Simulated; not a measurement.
`C[N](C)[ZnH]` + CH₃NH₂ → `C[NH][ZnH]` + dimethylamine at 298.15 K and 1 bar (ligand exchange at a Zn–N bond).

Calculated with an electronic-structure code (gas phase, PBE0-D4/def2-TZVP geometries, no zero-point term in ΔE). CCSD(T)/CBS is the MP2 limit (def2-TZVPP, def2-QZVPP) plus CCSD(T) − MP2 in def2-TZVPP, frozen cores. Scalar relativity is left out up to krypton.

```csv
species,CCSD(T)/CBS energy (Eh),H − E (kJ/mol),S (J/(mol·K))
`C[N](C)[ZnH]`,-1913.37223,248.8,323.5
CH₃NH₂,-95.75281,180.0,240.4
`C[NH][ZnH]`,-1874.12279,172.4,305.0
`CNC`,-135.00321,256.9,271.4
```

H − E and S are ideal-gas, rigid-rotor, harmonic terms from PBE0-D4/def2-TZVP. 1 Eh = 2625.50 kJ/mol, R = 8.31446 J/(mol·K).

By hand: ΔE, ΔH, ΔS and ΔG.

ΔE = (-1874.12279) + (-135.00321) − (-1913.37223) − (-95.75281) = -0.00096 Eh = -2.5 kJ/mol. Δ(H − E) = 172.4 + 256.9 − 248.8 − 180.0 = 0.5, so ΔH = -2.0 kJ/mol. ΔS = 305.0 + 271.4 − 323.5 − 240.4 = 12.5 J/(mol·K). ΔG = -2.0 − 298.15 × (12.5)/1000 = -5.7 kJ/mol.

By hand: the equilibrium constant, and the temperature at which ΔG would vanish if ΔH and ΔS stayed fixed.

log₁₀ K = −ΔG/(RT ln 10) = 1.0. ΔH and −TΔS have one sign here, so there is no such temperature. One of them is within its doubt of zero, so this could turn.

TΔS isn't small against ΔH here. The sign of ΔG lies within the doubt. A doubt of 5 kJ/mol in ΔE shifts log₁₀ K by 0.9 here. These are equilibria of isolated gas molecules and say nothing of rates. Largest T1 diagnostic: 0.015 (customary marks: 0.02 for closed shells, 0.045 for open ones).

Wall times of runs on species here (7 to 11 atoms): PBE0-D4/def2-TZVPP single point (4 runs), 1.1 to 2.6 s each on 2 to 4 threads; MP2/def2-QZVPP single point (2 runs), 4.9 to 12 s each on 2 threads; CCSD(T)/def2-TZVPP single point (2 runs), 7 to 26 s each on 2 threads; PBE0-D4/def2-TZVP vibrational analysis (4 runs), 25 s to 2 min each on 2 to 4 threads. They ran on Arm Neoverse V2 or Intel Xeon Platinum 8581C (where recorded). Some hosts were shared, so the times are rough. The program was a development build.
